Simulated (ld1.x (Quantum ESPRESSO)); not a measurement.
**Building the PAW potential for Pb (PBE, fully relativistic).**

| Quantity | Value |
| --- | --- |
| Element | lead |
| Generator | ld1.x (Quantum ESPRESSO) 7.5 |
| Type | PAW |
| Functional | PBE |
| Relativity | fully relativistic |
| Frozen core | [Xe] 4f14 |
| Valence charge | 14 |
| Reference configuration | 5d10 6s2 6p2 |
| Partial waves | 6s (bound): rcut 1.45, rcutus 1.55 bohr; 6s channel at -0.55 Ry: rcut 1.45, rcutus 1.55 bohr; 6p (bound): rcut 1.80, rcutus 2.20 bohr; 6p channel at 3.2 Ry: rcut 1.80, rcutus 2.20 bohr; 5d (bound): rcut 1.50, rcutus 2.05 bohr; 5d channel at 0.05 Ry: rcut 1.50, rcutus 2.05 bohr; 5f channel at 0.25 Ry: rcut 1.85, rcutus 2.45 bohr |
| Local potential | all-electron potential smoothed inside 2.40 bohr (lloc = -1) |
| Core correction | a·sin(br)/r model core, default radius (ld1.x builds one for every PAW set, though the input has nlcc=.false.) |
| Augmentation charge | BESSEL, radius 1.60 bohr |

Open shells are filled in proportion to 2j + 1 (rel_dist='average').

Q: Does the generator finish with these settings?

A: No. ld1.x (Quantum ESPRESSO) 7.5 stopped with "new_paw_hamiltonian: negative rho": the pseudo-density turned negative during the self-consistent test, most likely because a state had been found with a wrong node count and its wave set to zero before. Before that it printed "Warning: n=1, l=0 expected 0 nodes, found 1".

Run time: the calculation behind this lasted 1.2 s of wall time on one thread (processor not recorded).
